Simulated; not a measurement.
`C[S][GaH][Cl]` + `C=CCCF` → `C=C[CH2][GaH][Cl]` + `CSCF`  (formal exchange of groups at a Ga–S bond)

Program: an electronic-structure code. Geometries: PBE0-D4/def2-TZVP. ΔE: electronic, gas phase. CBS: MP2 limit from def2 TZ/QZ plus the TZ coupled-cluster correction, frozen cores. Functionals use def2-TZVPP. B3LYP here is the variant with VWN-RPA as its local correlation; programs differ in this. For Ga outer-core shells are correlated without core-valence functions, which leaves a few kJ/mol of doubt a bond. Scalar relativity is left out up to krypton. Each species was taken in one conformer, which may not be the lowest.

`C[S][GaH][Cl]`:

```xyz
8

C     0.311   -0.098   -1.359
S    -0.491   -1.240   -0.194
Ga   -0.515   -0.143    1.684
Cl    0.407    1.801    1.669
H     0.904    0.651   -0.838
H     0.959   -0.692   -2.002
H    -0.447    0.395   -1.964
H    -1.128   -0.674    3.004
```

`C=CCCF`:

Cartesian coordinates in Å:
```
C 1.549 -0.487 -1.177
C 0.373 0.051 -0.887
C -0.017 0.564 0.459
C -1.252 -0.110 1.015
F -2.346 0.159 0.208
H 1.777 -0.849 -2.173
H 2.330 -0.582 -0.428
H -0.385 0.130 -1.663
H -0.216 1.641 0.408
H 0.802 0.419 1.171
H -1.483 0.260 2.018
H -1.129 -1.197 1.050
```

`C=C[CH2][GaH][Cl]`:

Cartesian coordinates in Å:
```
C -0.312 1.140 1.251
C -0.852 0.156 0.532
C -0.589 -0.108 -0.910
Ga 1.058 -1.181 -0.758
Cl 2.869 -0.084 -1.175
H 0.345 1.879 0.801
H -0.522 1.242 2.308
H -1.494 -0.561 1.041
H -0.357 0.799 -1.468
H -1.404 -0.648 -1.392
H 1.258 -2.633 -0.229
```

`CSCF`:

```xyz
9

C    -1.055   -0.379   -0.796
S     0.416    0.652   -0.903
C     1.099    0.378    0.715
F     0.379    0.993    1.720
H    -0.790   -1.425   -0.635
H    -1.714   -0.030   -0.002
H    -1.574   -0.290   -1.750
H     2.109    0.793    0.707
H     1.132   -0.691    0.943
```

Task: Is it downhill or uphill in electronic energy at CCSD(T)/CBS, and by how much? (An estimate is asked.)

Result: The calculation gave: Uphill: ΔE = +24.6 kcal/mol.

Task: What do these levels give: PBE-D4, B3LYP-D4, BLYP, r2SCAN, r2SCAN0, LC-ωPBE, CCSD/def2-SVP, CCSD/def2-TZVPP, CCSD(T)/def2-TZVPP, HF/def2-QZVPP, HF/CBS(def2), MP2/CBS(def2)? (Estimate.)

Result: The calculation gave: PBE-D4 22.5, B3LYP-D4 24.2, BLYP 23.3, r2SCAN 23.9, r2SCAN0 25.0, LC-ωPBE 24.4, CCSD/def2-SVP 30.1, CCSD/def2-TZVPP 25.5, CCSD(T)/def2-TZVPP 25.0, HF/def2-QZVPP 28.7, HF/CBS(def2) 28.7, MP2/CBS(def2) 23.8 kcal/mol.

Largest T1 diagnostic among the species: 0.012.

Leaving LDA and LC-ωPBE aside and taking each functional with its dispersion term where it has one, the values, not all of them listed here, spread over 4.4 kcal/mol, from revPBE-D4 to BHLYP-D4. At CCSD(T), def2-SVP lies +5.1 kcal/mol from the extrapolated value and def2-TZVPP +0.4 kcal/mol. From r2SCAN to r2SCAN0 (25 % exact exchange), in def2-TZVPP and without D4, ΔE moves by +1.1 kcal/mol.

Wall times of runs on species here (8 to 12 atoms): revPBE-D4/def2-TZVPP single point (4 runs), 1.4 to 2.9 s each; LC-wPBE/def2-TZVPP single point (4 runs), 1.7 to 3.9 s each; BHLYP-D4/def2-TZVPP single point (4 runs), 1.9 to 4.9 s each; B3LYP-D4/def2-TZVPP single point (4 runs), 2.9 to 7.5 s each; PBE0-D4/def2-TZVP relaxation (4 runs), 21 to 67 s each; PBE0-D4/def2-TZVP vibrational analysis (4 runs), 1.9 to 3.9 min each. They ran on 2 to 4 threads of Arm Neoverse V1 or Arm Neoverse V2 (where recorded). Some hosts were shared, so the times are rough. The program was a development build.
